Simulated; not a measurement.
## Abstraction of H: GeH2(SiH3)2 + GeH(GeH3)Cl → GeH2(SiH2)(SiH3) + GeH2(GeH3)Cl

Species: GeH2(SiH3)2, singlet; GeH(GeH3)Cl, doublet; GeH2(SiH2)(SiH3), doublet; GeH2(GeH3)Cl, singlet. A radical takes H: the energy is the difference in strength between the Si–H bond broken and the Ge–H bond made.

Shapes, held fixed at every level: PBE0-D4/def2-TZVP. Flexible molecules stand in one conformer, not always the lowest. Programs: an electronic-structure code. The zero-point and thermal change to 298 K, harmonic and unscaled (PBE0-D4/def2-TZVP), is -1.6 kJ/mol.

```tsv
level	kind	ΔH(298 K) (kJ/mol)	less CCSD(T)/def2-TZVPP	core time (sum over the molecules)
SPW92/def2-TZVPP	LDA	+33.6	+6.1	20 s
PBE-D4/def2-TZVPP	GGA	+34.5	+7.0	42 s
B3LYP-D4/def2-TZVPP	global hybrid	+38.4	+10.9	79 s
BHLYP-D4/def2-TZVPP	global hybrid	+35.1	+7.6	67 s
wB97M-V/def2-TZVPP	range-separated hybrid	+41.1	+13.6	3.6 min
wB97X-V/def2-TZVPP	range-separated hybrid	+33.5	+6.0	2.5 min
CCSD(T)/def2-SVP	coupled cluster or CI	+25.8	-1.7	2.2 min
CCSD(T)/def2-TZVPP	coupled cluster or CI	+27.5	0.0	48 min
```

The highest level, CCSD(T)/def2-TZVPP, gives ΔH(298 K) = +27.5 kJ/mol; the levels span +25.8 to +41.1. The column of differences is taken from that level and isn't an error. No measured value is set beside it here. Open shells run unrestricted unless RO is named. Relativity is left out for Ge unless named. Correlated rows may include outer-core shells of Ge, which these sets cover unevenly. Core time is wall time times threads, on shared x86 and Arm servers, and rough.

Time and hardware: 36 timed runs behind this (inputs of 7 to 11 atoms) took 0.95 s to 5.5 min of wall time each (median 6.5 s), on 4 threads of Arm Neoverse V1 or Arm Neoverse V2 (where recorded). Among them: PBE-D4/def2-TZVPP single point (4 runs), 2 to 3.3 s each; CCSD(T)/def2-TZVPP single point (4 runs), 96 s to 5.5 min each. The times give a sense of scale, and aren't a controlled comparison. Some hosts were shared with other jobs. The program was a development build.
